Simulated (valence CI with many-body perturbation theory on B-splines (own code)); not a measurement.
**Am VI: one-electron terms**

Computed by relativistic CI+MBPT: four valence electrons over a frozen Dirac-Fock core [Rn], a basis of 8 s, 8 p, 9 d, 9 f, 6 g, 3 h, 2 i functions for each j, with the one-electron correlation potential Σ1, the two-electron term Σ2, the three-electron term Σ3, Breit, model QED; the open f shell's mean field enters the energy denominators; selected CI, second order for the rest, scaled by the run's own slope (own B-spline code, finite nucleus).

Against measured spectra of neutral and singly charged lanthanides and actinides this method errs by a few hundred cm⁻¹ within a configuration and by up to about 5,000 between configurations. No measured levels were compared; by estimate terms of the open shell hold to a few per cent of their energy, and close levels can change places. Core correlation moves these levels by up to 6100 cm⁻¹, and in measured spectra 5 to 20 % of such shifts remained as error; rates that hang on mixing are uncertain with them. Among the levels kept, up to 350 cm⁻¹ of a level comes from second order outside the variational space, and about a tenth of that is noise between levels of different J, which matters for small intervals. Only levels of the ground parity were solved; by the run's estimate the other parity begins above the list, which can be wrong where configurations are misplaced.

These are the spectroscopic orbitals of the CI (the correlating ones are not listed), shaped by the core and the other valence electrons. h is the expectation value of the core's Dirac-Fock operator, without the valence repulsion; Σ1 is computed up to l = 3 at one energy for each symmetry, that of its lowest orbital but kept below the first core excitation, so for empty shells it is not the orbital's own correlation shift; Breit and QED include the response of the core.

```csv
Orbital,h (hartree),Σ1 (cm⁻¹),Breit (cm⁻¹),QED (cm⁻¹),⟨r⟩ (bohr)
7s1/2,-2.8335,-7851,132,201,2.831
8s1/2,-1.7025,-2545,68.0,93.0,4.767
9s1/2,-1.1448,-1218,37.4,51.0,7.172
7p1/2,-2.4994,-5714,221,5.1,3.135
8p1/2,-1.541,-2055,112,2.8,5.194
9p1/2,-1.0561,-1047,63.8,1.7,7.673
7p3/2,-2.3187,-4228,70.2,12.9,3.394
8p3/2,-1.4534,-1634,37.4,6.9,5.513
9p3/2,-1.0088,-874,28.4,4.2,7.992
6d3/2,-3.3777,-12222,19.3,-120,2.060
7d3/2,-1.8356,-2594,30.8,-25.9,4.171
8d3/2,-1.2091,-1191,19.0,-12.9,6.570
6d5/2,-3.3028,-10579,-109,-89.0,2.119
7d5/2,-1.8061,-2394,-8.3,-18.5,4.246
8d5/2,-1.1935,-1121,-1.1,-9.1,6.659
5f5/2,-4.4756,-30735,-982,-377,1.148
6f5/2,-1.9669,-4349,-69.4,-30.1,3.541
5f7/2,-4.4154,-29691,-1267,-329,1.169
6f7/2,-1.9578,-4238,-99,-26.9,3.563
5g7/2,-1.4834,,-12.1,-2.7,4.420
5g9/2,-1.4849,,-12.4,-2.6,4.415
```

Among the shells of the start configuration 5f4, Σ1 is largest in size for 5f5/2, where it is 3.1 % of h.

Lowest root of each symmetry, sizes in configuration state functions:

```
 J  Parity  Roots  Reference  Variational  Second order  Change by selected CI (cm⁻¹)  Change by second order (cm⁻¹)
 0    even      3         14        12961        316630                         -9437                            -19
 1    even      5         30        23911        864500                         -7958                            -36
 2    even     11         52        25165       1642586                         -8613                            -92
 3    even      9         54        22904       1623778                         -8097                           -138
 4    even     13         59        24161       1766309                         -7210                           -125
 5    even     10         48        23540       1523724                         -7013                           -121
 6    even      9         39        23836       1292202                         -7053                           -107
 7    even      7         25        23155       1255440                         -7227                            -93
 8    even      7         18        24073       1109889                         -7451                            -55
 9    even      2          7        20457        779918                         -7706                            -33
10    even      2          3        15126        524308                         -7788                            -30
```

Time and hardware: the run behind this needed 10 min of wall time on one thread of Intel Xeon at 2.3 GHz. The host was shared with other jobs, which can slow a run.
